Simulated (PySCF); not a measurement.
Ga(H)(F)(vinyl) (C2H4FGa), SMILES C=[CH][GaH][F]. Atoms are numbered in the order given.

```xyz
8

Ga     0.3093    -0.4003     0.0000
H      1.8492    -0.6674     0.0000
F     -0.6951    -1.8542     0.0000
C     -0.6572     1.2894     0.0000
C     -0.0067     2.4636     0.0000
H     -1.7541     1.2936     0.0000
H     -0.5325     3.4268     0.0000
H      1.0886     2.5254     0.0000
```

Geometry: B3LYP-D3(BJ)/def2-SVP. The structure was generated by enumeration; whether it is a known compound was not checked. The values are those of a single conformer.

These are B3LYP/def2-TZVP (PySCF) values and carry that method's errors.

ESP charges are fitted to the potential on shells at 1.4 to 2.0 van der Waals radii. Atomic charges (e):

| atom | Löwdin | meta-Löwdin | Mulliken | ESP fit | IAO |
|---|---|---|---|---|---|
| Ga1 | 0.37 | 0.74 | 0.54 | 0.87 | 0.92 |
| H2 | -0.09 | -0.08 | -0.07 | -0.21 | -0.15 |
| F3 | -0.15 | -0.52 | -0.41 | -0.46 | -0.54 |
| C4 | -0.33 | -0.31 | -0.23 | -0.36 | -0.43 |
| C5 | -0.19 | -0.19 | -0.21 | -0.34 | -0.24 |
| H6 | 0.14 | 0.13 | 0.13 | 0.17 | 0.16 |
| H7 | 0.12 | 0.12 | 0.12 | 0.19 | 0.15 |
| H8 | 0.12 | 0.11 | 0.12 | 0.14 | 0.14 |
